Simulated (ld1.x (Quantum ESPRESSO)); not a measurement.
lawrencium, TM: configuration errors across variants

ld1.x (Quantum ESPRESSO) 7.5 input, shortened:

```
&input
   title='Lr', zed=103., rel=1, dft='REVPBE', iswitch=3,
   config='[Rn] 5f14 6d1 7s0.5 7p0'
 /
 &inputp
   pseudotype=2, tm=.true., lloc=1,
   nlcc=.false.
 /
3
6S  1  0   2.00   0.00  1.35  1.35  0.0
6D  3  2   1.00   0.00  2.25  2.25  0.0
6P  2  1   6.00   0.00  1.50  1.50  0.0
 &test
   configts(1)='6s2 6p6 6d1 7s0.5 7p0'
 /
```

Occupied shells without a wave of their own: 7s. They enter only through the test configuration that unscreens the potential.

All-electron excitation energies from the reference (eV): (1) 6s2 6p6 6d1 7s2 7p0 -14.095; (2) 6s2 6p6 6d1 7s1 7p0 -6.197; (3) 6s2 6p6 6d1 7s0 7p0 7.831; (4) 6s2 6p6 6d1 7s1.5 7p0 -10.860; (5) 6s2 6p6 6d1.5 7s1.5 7p0 -12.152; (6) 6s2 6p6 6d2 7s1 7p0 -10.203.

For the base: The 7s level has no wave, so the channel is fitted at the deeper level alone: the likely source of the large errors.

Tests that are not counted but printed errors over 1 eV. “base”: 6s2 6p6 6d0 7s2 7p1 (solver errors, printed error -36.8 eV). “wave 6s (bound): rc 1.35 bohr becomes 6s (bound): rc 1.08 bohr”: 6s2 6p6 6d0 7s2 7p1 (solver errors, printed error -36.8 eV). “wave 6s (bound): rc 1.35 bohr becomes 6s (bound): rc 1.24 bohr”: 6s2 6p6 6d0 7s2 7p1 (solver errors, printed error -36.8 eV). “wave 6s (bound): rc 1.35 bohr becomes 6s (bound): rc 1.40 bohr”: 6s2 6p6 6d0 7s2 7p1 (pseudo-atom not self-consistent, printed error -33.2 eV). “wave 6s (bound): rc 1.35 bohr becomes 6s (bound): rc 1.50 bohr”: 6s2 6p6 6d0 7s2 7p1 (solver errors, printed error -37.2 eV).

The file “wave 6s (bound): rc 1.35 bohr becomes 6s (bound): rc 1.70 bohr” misses its own reference levels by 0.4 eV. The file “wave 6s (bound): rc 1.35 bohr becomes 6s (bound): rc 1.88 bohr” misses its own reference levels by 0.6 eV. The file “wave 6s (bound): rc 1.35 bohr becomes 6s (bound): rc 2.00 bohr” misses its own reference levels by 0.8 eV.

Errors AE − PS in meV (a dash: test not solved or not reliable):

| change | (1) | (2) | (3) | (4) | (5) | (6) | bound ghosts |
| --- | --- | --- | --- | --- | --- | --- | --- |
| base | +210 | +73 | -67 | +145 | +142 | +79 | none |
| wave 6s (bound): rc 1.35 bohr becomes 6s (bound): rc 1.08 bohr | +207 | +71 | -65 | +142 | +140 | +77 | none |
| wave 6s (bound): rc 1.35 bohr becomes 6s (bound): rc 1.24 bohr | +187 | +63 | -55 | +128 | +127 | +71 | none |
| wave 6s (bound): rc 1.35 bohr becomes 6s (bound): rc 1.40 bohr | +238 | +85 | -82 | +166 | +160 | +88 | none |
| wave 6s (bound): rc 1.35 bohr becomes 6s (bound): rc 1.50 bohr | +301 | +111 | -115 | +212 | +202 | +108 | none |
| wave 6s (bound): rc 1.35 bohr becomes 6s (bound): rc 1.70 bohr | +479 | +186 | -211 | +345 | +319 | +166 | none |
| wave 6s (bound): rc 1.35 bohr becomes 6s (bound): rc 1.88 bohr | +715 | +286 | -339 | +521 | +476 | +243 | none |
| wave 6s (bound): rc 1.35 bohr becomes 6s (bound): rc 2.00 bohr | +873 | +352 | -425 | +639 | +581 | +295 | none |

(1) Give the same row for: wave 6s (bound): rc 1.35 bohr becomes 6s (bound): rc 0.88 bohr.

Answers

(1) +213, +75, -71, +148, +145, +80; bound ghosts: none. Not counted: 6s2 6p6 6d0 7s2 7p1 (solver errors, printed error -37.1 eV).

Run times: 9 timed runs behind this took 1.9 to 3.5 s of wall time each (median 2.1 s), on one thread (processor not recorded).
